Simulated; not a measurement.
Reactions of `[F][SbH][SiH3]`.

Isolated molecules relaxed with PBE0-D4/def2-TZVP; ΔE leaves out vibrations. CCSD(T)/CBS adds triple-zeta CCSD(T) − MP2 to the extrapolated MP2 energy (def2 sets, frozen cores). This one scheme is used for every species, atoms too. Functionals use def2-TZVPP. No spin–orbit coupling; open shells (•) take unrestricted orbitals. Spin–orbit coupling would lower the free atoms: a little for F, Si. def2 core potentials past Kr. Bonds to Sb are less sure, by a few kJ/mol each and by 10 to 20 or more in all where they break to atoms, as the def2 sets lack core-valence functions. One conformer a species, not always the lowest.

| reaction | PBE0-D4 (eV) | CCSD(T)/CBS(def2) (eV) |
| --- | --- | --- |
| `[F][SbH][SiH3]` + HCl → `[SiH3][SbH][Cl]` + H–F | -0.46 | -0.45 |
| `[F][SbH][SiH3]` + F• → `[F][Sb][SiH3]`• + H–F | -3.06 | -3.15 |
| `[F][SbH][SiH3]` → F• + 4 H• + Sb• + Si• | 19.00 | 19.50 |
| `[F][SbH][SiH3]` + H₂S → `[F][SbH][SH]` + SiH₄ | -0.34 | -0.39 |
| `[F][SbH][SiH3]` + `[AlH3]` → `[F][SbH][AlH2]` + SiH₄ | -0.26 | -0.26 |
| `[F][SbH][SiH3]` + `[OH]`• → `[F][Sb][SiH3]`• + H₂O | -2.40 | -2.47 |
| `[F][SbH][SiH3]` → `[F][SbH]`• + `[SiH3]`• | 2.47 | 2.61 |
| `[F][SbH][SiH3]` + `CCO` → `CC[O][SbH][SiH3]` + H–F | 0.31 | 0.22 |
| `[F][SbH][SiH3]` + H₂O → `[OH][SbH][SiH3]` + H–F | 0.34 | 0.31 |
| `[F][SbH][SiH3]` + `[SiH3]S` → `[SiH3][S][SbH][SiH3]` + H–F | -0.41 | -0.42 |

Largest T1 diagnostic: 0.016, for `[F][SbH]`•.

Wall times of runs on species here (2 to 14 atoms): PBE0-D4/def2-TZVPP single point (19 runs), 0.15 to 5.5 s each on 2 to 4 threads, plus one NVIDIA H100 GPU for one of the runs; PBE0-D4/def2-TZVP vibrational analysis (18 runs), 0.8 s to 5.6 min each on 2 to 4 threads. They ran on various AMD EPYC, Arm Neoverse and Intel Xeon processors (where recorded). Some hosts and some GPUs were shared, and the program was a development build.
